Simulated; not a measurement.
Q: All-electron calculation, scalar-relativistic Kohn-Sham, LDA (Slater exchange, Perdew-Wang correlation), spin-polarised, spherical densities, finite nucleus; open shells are filled with parallel spins first (spin-orbit coupling, left out, can overturn this in heavy ions); Fermi nuclear charge, rms radius of each element as measured or else 0.836 A^(1/3) + 0.57 fm. Program: a radial shooting solver on a logarithmic mesh with Libxc functionals. Response by self-consistent Sternheimer equations with the Hartree and adiabatic LDA kernel, the relativistic mass of each level held fixed and spin-orbit coupling left out. For heavy and open-shell atoms this level of theory can miss by tens of per cent. Rank As, Pb, Rh, Au2+, Cf+, Nd, U (NIST ground configurations) by static dipole polarisability, largest first.

A: Nd 188.8, U 145.8, Pb 66.84, Rh 51.34, Cf+ 49.11, As 33.23, Au2+ 8.904 bohr^3.

Cost: 7 timed runs behind this took 1.9 to 6.5 s of wall time each (median 3.8 s), on one thread (processor not recorded).
